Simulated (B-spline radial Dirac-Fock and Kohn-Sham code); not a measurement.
ΔSCF core binding energies without Breit or QED terms, calculated with a radial atomic solver.

A sound run for the At⁶⁺ ion in the configuration [Xe] 4f14 5d10 6s1: The ground state converged in 10 iterations, with total energy -22901.99910 Ha, virial ratio 1.84857 and highest orbital energy -85.46 eV. ΔSCF binding energies: K (1s) 96360.5 eV, L3 (2p3/2) 14333.1 eV, M5 (3d5/2) 2867.6 eV.

A second run, with one unsound setting: The ground state had not converged after 97 iterations, with total energy -22901.99871 Ha, virial ratio 1.84858 and highest orbital energy -85.41 eV. ΔSCF binding energies: K (1s) 96360.6 eV, L3 (2p3/2) 14333.1 eV, M5 (3d5/2) 2867.6 eV (not all states converged, so these are not final).

```
iter   energy (Ha)        error
   1   -22894.22197496  2.44e+00
   2   -22901.04856511  3.20e-01
   3   -22901.13070149  3.07e-01
   4   -22901.20568283  2.95e-01
   5   -22901.27413197  2.84e-01
   6   -22901.33661814  2.73e-01
   7   -22901.39366142  2.62e-01
   8   -22901.44573691  2.52e-01
   9   -22901.49327856  2.42e-01
  17   -22901.75140766  1.76e-01
  25   -22901.87656298  1.28e-01
  33   -22901.93772985  9.37e-02
  41   -22901.96794776  6.86e-02
  49   -22901.98306664  5.03e-02
  57   -22901.99073524  3.71e-02
  65   -22901.99467933  2.74e-02
  73   -22901.99673543  2.04e-02
  81   -22901.99782102  1.52e-02
  89   -22901.99840093  1.14e-02
  97   -22901.99871402  8.53e-03
```

Task: Which fault fits the second run best?
A. mesh too coarse
B. spline order too low
C. damping too heavy
D. speed of light below Z

Result: C. The input had damp = 0.97; ndamp = 100: damp is so close to 1 that the orbitals hardly move in each step.
